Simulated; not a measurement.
Mulliken charges of CH5FSiZn (`C[SiH](F)[ZnH]`) from ωB97M-V/def2-TZVPP (PBE0-D4/def2-TZVP geometry).

```csv
atom,x (Å),y (Å),z (Å),charge (e)
C1,0.415,0.584,-1.194,-0.463
Si2,0.331,-0.601,0.248,0.533
F3,1.756,-0.532,1.017,-0.333
Zn4,-1.404,-0.144,1.842,0.089
H5,-0.501,0.514,-1.789,0.113
H6,0.523,1.619,-0.862,0.120
H7,1.260,0.341,-1.844,0.127
H8,0.242,-1.985,-0.308,-0.071
H9,-2.533,0.157,2.874,-0.115
```

Q: By hand: the dipole of these point charges (1 e Å = 4.8032 D).

A: Σ q r = (-0.285, -0.008, -0.338) e Å, of length 0.442 e Å = 2.12 D.

Q: How does the dipole of the full density compare? (Estimate.)

A: the program gave: (-0.226, 0.096, -0.212) e Å, 1.56 D; the point charges give 1.36 times that, at 19° from its direction.

Point charges leave out the atoms' own dipoles, such as those of lone pairs, and Mulliken's split depends on the basis, so the two needn't agree.

Wall times of runs on this molecule (9 atoms): PBE0-D4/def2-TZVPP single point, 2.3 s; wB97M-V/def2-TZVPP single point, 9 s; PBE0-D4/def2-TZVP relaxation, 14 s. They ran on 4 threads of Arm Neoverse V2. The hosts were shared with other jobs. The program was a development build.
